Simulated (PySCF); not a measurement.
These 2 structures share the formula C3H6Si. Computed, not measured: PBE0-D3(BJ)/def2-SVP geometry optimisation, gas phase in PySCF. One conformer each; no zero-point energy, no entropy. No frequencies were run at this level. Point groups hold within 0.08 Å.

Problem. Order them by energy at this level, lowest first, and give relative energies in kcal/mol.
A. `C#CC[SiH3]`
B. `C(#C[SiH3])C`

Solution. B (0.0), A (10.5).

| SMILES | E (Eh) | E rel (kcal/mol) | dipole (D) | point group | A, B, C (MHz) |
| --- | --- | --- | --- | --- | --- |
| CC#C[SiH3] | -406.91707 | 0.0 | 1.61 | C3 | 55279, 2054, 2054 |
| C#CC[SiH3] | -406.90031 | 10.5 | 0.63 | Cs | 17886, 2961, 2663 |

***

These 2 structures share the formula C6H12N2Si. Level of theory: PBE0-D3(BJ)/def2-SVP geometry optimisation, gas phase in PySCF. Energies are electronic, without zero-point or thermal terms, for one conformer each. No frequencies were run at this level. Point groups hold within 0.08 Å.

Task: Rank from lowest to highest electronic energy at this level (kJ/mol).
A. `c1c(N(C)C)cn(c1)[SiH3]`
B. `[CH3:1][CH:2]([CH3:3])[c:4]1[n:5][cH:6][cH:7][n:8]1[SiH3:9]` with C1–C2–C4–N5 -43°

Result: B (0.0), A (82.3).

```tsv
SMILES	E (Eh)	E rel (kJ/mol)	dipole (D)	point group	A, B, C (MHz)
CC(C)c1nccn1[SiH3]	-634.02613	0.0	3.00	C1	1742, 1243, 852.9
CN(C)c1ccn([SiH3])c1	-633.99480	82.3	0.56	C1	3496, 744.0, 625.9
```

Cost: 4 timed runs behind this (PBE0-D3(BJ)/def2-SVP geometry optimisation; inputs of 10 to 21 atoms) took 10 s to 6.2 min of wall time each, on one thread of Arm Neoverse N1 (where recorded). Some hosts were shared with other jobs.
